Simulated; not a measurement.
Basis sets compared for Cu(CNMe)(vinyl) (C₄H₆CuN). Total charge 0; singlet. Geometry r2SCAN-D4/def2-SVP. The program on 4 threads of Arm Neoverse V1 on a shared host; times are rough, and most runs start from earlier orbitals.

```
atom   x (Å)   y (Å)   z (Å)
  C1  -0.885  -0.260  -0.355
  C2  -3.298  -1.155  -0.561
  C3   2.589   1.024  -0.039
  C4   3.318   1.031   1.096
 Cu5   0.813   0.369  -0.204
  N6  -1.983  -0.667  -0.448
  H7  -3.659  -1.029  -1.593
  H8  -3.965  -0.603   0.119
  H9  -3.329  -2.224  -0.299
 H10   3.121   1.447  -0.912
 H11   2.931   0.644   2.050
 H12   4.348   1.422   1.147
```

Another isomer (singlet) lies 0.66 eV lower at PBE0-D4/def2-TZVP; other spin states weren't run for this one.

Binding counts from free atoms (C triplet, Cu doublet, N quartet, H doublet) in the same basis, without a counterpoise term.

```csv
level,functions,energy (Eh),HOMO (eV),LUMO (eV),binding per atom (eV),wall time
PBE-D4/def2-SVP,131,-1850.3548,-4.63,-1.73,4.35,1.7 s
PBE0-D4/def2-SVP,131,-1850.3646,-5.69,-0.84,4.20,2.1 s
```

(1) Estimate the rows for PBE-D4/def2-TZVP (with forces), PBE0-D4/def2-TZVP.

Answers

(1) 
```json
{"level": "PBE-D4/def2-TZVP (with forces)", "functions": "236", "energy (Eh)": "-1850.8401", "HOMO (eV)": "-4.87", "LUMO (eV)": "-1.93", "binding per atom (eV)": "4.27", "wall time": "3.6 s"}
{"level": "PBE0-D4/def2-TZVP", "functions": "236", "energy (Eh)": "-1850.8374", "HOMO (eV)": "-5.91", "LUMO (eV)": "-1.02", "binding per atom (eV)": "4.13", "wall time": "6 s"}
```
